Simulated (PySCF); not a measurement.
# Spinor energies of Fm(65+) (fermium, charge +65)

Start: [Ar] 3d10 4s2 4p5; 4p1/2 filled at m_j = +1/2; 4p3/2 filled at m_j = -3/2, -1/2, +1/2, +3/2. Calculated with PySCF 2.14 in an even-tempered Gaussian basis (15 s from 12 bohr⁻², ratio 2.8; 14 p from 16 bohr⁻², ratio 2.8; 8 d from 29 bohr⁻², ratio 2.8; 4 f from 69 bohr⁻², ratio 3): generalised Hartree-Fock with the X2C-1e Hamiltonian and a Gaussian nucleus; one run each with spin-orbit coupling (SO) screened by Boettger's factors, then bare. This is a chosen level, not necessarily the ground level.

```json
{"spinor shell": "1s1/2", "electrons": "2", "ε, screened SO (eV)": "-146883.9", "ε, bare SO (eV)": "-146877.1", "weight of nominal j (bare SO)": "1.000", "rms radius, bare SO (bohr)": "0.0134"}
{"spinor shell": "2s1/2", "electrons": "2", "ε, screened SO (eV)": "-31839.7", "ε, bare SO (eV)": "-31837.5", "weight of nominal j (bare SO)": "1.000", "rms radius, bare SO (bohr)": "0.0542"}
{"spinor shell": "2p1/2", "electrons": "2", "ε, screened SO (eV)": "-30917.4", "ε, bare SO (eV)": "-31045.6", "weight of nominal j (bare SO)": "1.000", "rms radius, bare SO (bohr)": "0.0448"}
{"spinor shell": "2p3/2", "electrons": "4", "ε, screened SO (eV)": "-25066.8", "ε, bare SO (eV)": "-25039.2", "weight of nominal j (bare SO)": "1.000", "rms radius, bare SO (bohr)": "0.0557"}
{"spinor shell": "3s1/2", "electrons": "2", "ε, screened SO (eV)": "-11173.2", "ε, bare SO (eV)": "-11172.6", "weight of nominal j (bare SO)": "1.000", "rms radius, bare SO (bohr)": "0.137"}
{"spinor shell": "3p1/2", "electrons": "2", "ε, screened SO (eV)": "-10764.0", "ε, bare SO (eV)": "-10794.6", "weight of nominal j (bare SO)": "1.000", "rms radius, bare SO (bohr)": "0.129"}
{"spinor shell": "3p3/2", "electrons": "4", "ε, screened SO (eV)": "-9320.7", "ε, bare SO (eV)": "-9313.7", "weight of nominal j (bare SO)": "1.000", "rms radius, bare SO (bohr)": "0.149"}
{"spinor shell": "3d3/2", "electrons": "4", "ε, screened SO (eV)": "-8721.7", "ε, bare SO (eV)": "-8741.6", "weight of nominal j (bare SO)": "1.000", "rms radius, bare SO (bohr)": "0.128"}
{"spinor shell": "3d5/2", "electrons": "6", "ε, screened SO (eV)": "-8441.2", "ε, bare SO (eV)": "-8429.3", "weight of nominal j (bare SO)": "1.000", "rms radius, bare SO (bohr)": "0.133"}
{"spinor shell": "4s1/2", "electrons": "2", "ε, screened SO (eV)": "-5316.3", "ε, bare SO (eV)": "-5316.1", "weight of nominal j (bare SO)": "1.000", "rms radius, bare SO (bohr)": "0.287"}
{"spinor shell": "4p1/2", "electrons": "1", "ε, screened SO (eV)": "-5152.2", "ε, bare SO (eV)": "-5162.4", "weight of nominal j (bare SO)": "1.000", "rms radius, bare SO (bohr)": "0.277"}
{"spinor shell": "4p3/2", "electrons": "4", "ε, screened SO (eV)": "-4662.4", "ε, bare SO (eV)": "-4660.0", "weight of nominal j (bare SO)": "1.000", "rms radius, bare SO (bohr)": "0.302"}
```

```json
{"quantity": "E (hartree)", "screened SO": "-31151.99692", "bare SO": "-31159.56507"}
{"quantity": "M_J", "screened SO": "1/2", "bare SO": "1/2"}
{"quantity": "⟨J²⟩", "screened SO": "0.750", "bare SO": "0.750"}
{"quantity": "⟨L²⟩", "screened SO": "2.259", "bare SO": "2.274"}
{"quantity": "⟨S²⟩", "screened SO": "1.008", "bare SO": "1.023"}
```

Each row is a mean over spinors that exchange with the open shell spreads, by up to 11.878 eV (3p1/2).

Breit and QED terms are absent; they matter most for the inner s and p1/2 levels.

Densities and radii are taken from the X2C orbitals without a picture-change correction, which distorts them close to the nucleus.
